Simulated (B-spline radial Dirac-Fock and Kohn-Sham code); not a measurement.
# Core and valence levels of Po¹⁰⁺

System: Po¹⁰⁺, [Xe] 4f14 5d6; nuclear rms radius 5.5628 fm (A = 209).

These are calculated numbers from a B-spline atomic structure program; the model is multi-electron Dirac-Fock with separately optimised hole states, Breit and Lamb-shift corrections added in first order. No correlation. Energies are counted from the vacuum level.

All terms are in eV, carry their sign (relaxation lowers the binding energy) and add up to the binding energy; ⟨r⟩ is the mean radius of the orbital in the initial state.

```
subshell  −ε (Koopmans)  relaxation    Gaunt  retardation  self-energy  vacuum polarisation  binding energy  ⟨r⟩ (bohr)
       K        93901.7      -91.72  -387.36        36.66      -238.39                52.55         93273.5       0.016
      L1        17236.0      -53.06   -44.85         3.34       -36.76                 7.70         17112.4       0.065
      L2        16544.4      -58.22   -76.42         7.78        -1.76                 0.62         16416.4       0.053
      L3        14084.3      -53.70   -50.47        11.41        -3.15                -0.25         13988.2       0.062
      M1         4380.1      -27.84    -8.47         0.59        -8.58                 1.77          4337.6       0.168
      M2         4069.1      -29.16   -14.69         1.27        -0.61                 0.15          4026.0       0.159
      M3         3509.5      -26.70    -9.30         2.23        -0.81                -0.07          3474.8       0.175
      M4         3007.1      -29.99    -6.51         0.61         0.58                -0.08          2971.7       0.152
      M5         2890.0      -29.14    -4.49         0.67         0.27                -0.08          2857.2       0.157
      N1         1182.5       -9.87    -1.84         0.13        -2.19                 0.45          1169.2       0.370
      N2         1045.6       -9.89    -3.26         0.28        -0.12                 0.04          1032.6       0.370
      N3          904.8       -8.58    -1.86         0.51        -0.17                -0.02           894.7       0.403
      N4          682.2       -8.70    -0.98         0.08         0.16                -0.02           672.7       0.407
      N5          655.7       -8.27    -0.52         0.10         0.09                -0.02           647.0       0.417
      N6          364.9       -8.46     0.14        -0.07         0.12                -0.02           356.6       0.422
      N7          358.7       -8.25     0.34        -0.06         0.10                -0.02           350.8       0.428
      O1          350.4       -1.67    -0.38         0.02        -0.49                 0.10           348.0       0.802
      O2          298.0       -1.53    -0.63         0.05        -0.02                 0.01           295.9       0.842
      O3          268.0       -1.22    -0.34         0.10        -0.03                -0.01           266.5       0.912
    O4,5          189.7       -0.84    -0.07         0.01         0.03                 0.00           188.9       1.058
```

For the deepest level, K (1s), the Breit terms make up -0.376 % of the binding energy, QED -0.199 % and orbital relaxation -0.098 %.

Going to the tabulated ground configuration of the next ion removes an electron from O4,5 (5d), computed at 188.9 eV. NIST lists 186 ± 2.4 eV as the ionisation energy of this species (theoretical), -2.86 eV from the computed value. Where a p, d or f shell is open in either ion the computed value averages over both j values and all terms, while the table refers to the lowest levels; that difference holds spin-orbit splitting (largest in heavy or highly charged ions), term energies where several electrons share open shells, and correlation, and it can reach 10 % or more.
